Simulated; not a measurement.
Question: All-electron atom: Lr LXXXVI in [Ar] (the NIST ground configuration). Calculated with a radial shooting solver on a logarithmic mesh with Libxc functionals: Dirac Kohn-Sham, relativistic LDA (MacDonald-Vosko exchange, VWN5 correlation), spin-unpolarised, spherical densities, finite nucleus; Fermi nuclear charge, rms radius 5.95 fm (estimated from 0.836 A^(1/3) + 0.57 fm). Some entries of the table are withheld. Estimate them.

orbital  occ.  eigenvalue (Ry)  <r^2> (bohr^2)  <r> (bohr)
1s1/2       2        -11765.85       0.0001891     0.01150
2s1/2       2        -2765.019        0.002689     0.04698
2p1/2       2        -2704.965             (1)     0.03731
2p3/2       4        -2205.036             (2)     0.04881
3s1/2       2        -1085.247         0.01598      0.1176
3p1/2       2              (3)         0.01396         (4)
3p3/2       4              (5)         0.01864         (6)
3d3/2       0              (7)             (8)      0.1071
3d5/2       0              (9)            (10)      0.1122
4s1/2       0        -566.7037         0.05709        (11)

Answer: 
(1) 2p1/2 <r^2> (bohr^2): 0.001794
(2) 2p3/2 <r^2> (bohr^2): 0.002900
(3) 3p1/2 eigenvalue (Ry): -1062.544
(4) 3p1/2 <r> (bohr): 0.1089
(5) 3p3/2 eigenvalue (Ry): -927.2689
(6) 3p3/2 <r> (bohr): 0.1266
(7) 3d3/2 eigenvalue (Ry): -899.3368
(8) 3d3/2 <r^2> (bohr^2): 0.01331
(9) 3d5/2 eigenvalue (Ry): -872.0178
(10) 3d5/2 <r^2> (bohr^2): 0.01449
(11) 4s1/2 <r> (bohr): 0.2244

Cost: the calculation behind this needed 0.05 s of wall time on one thread (processor not recorded).
